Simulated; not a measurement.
CH5Cl2NSi, SMILES CN[SiH](Cl)Cl.

The structure is a stationary point at PBE0-D3(BJ)/def2-SVP. One conformer was computed; it need not be the lowest.

Two levels are set side by side: PBE/def2-SVPD and PBE0/def2-SVPD. Energy differences of separate SCF runs at the same geometry; the states with an electron removed or added have multiplicity 2 and 2. Differences are taken from unrounded values.

```tsv
quantity	PBE
vertical ionisation energy (eV)	9.32
vertical singlet–triplet gap (eV)	5.78
```

Question: These are the PBE values. What does PBE0 give? (Estimate from the structure and the level; the computed values follow.)

Answer: 
```tsv
quantity	PBE0	PBE minus PBE0
vertical ionisation energy (eV)	9.58	-0.26
vertical singlet–triplet gap (eV)	6.13	-0.35
```
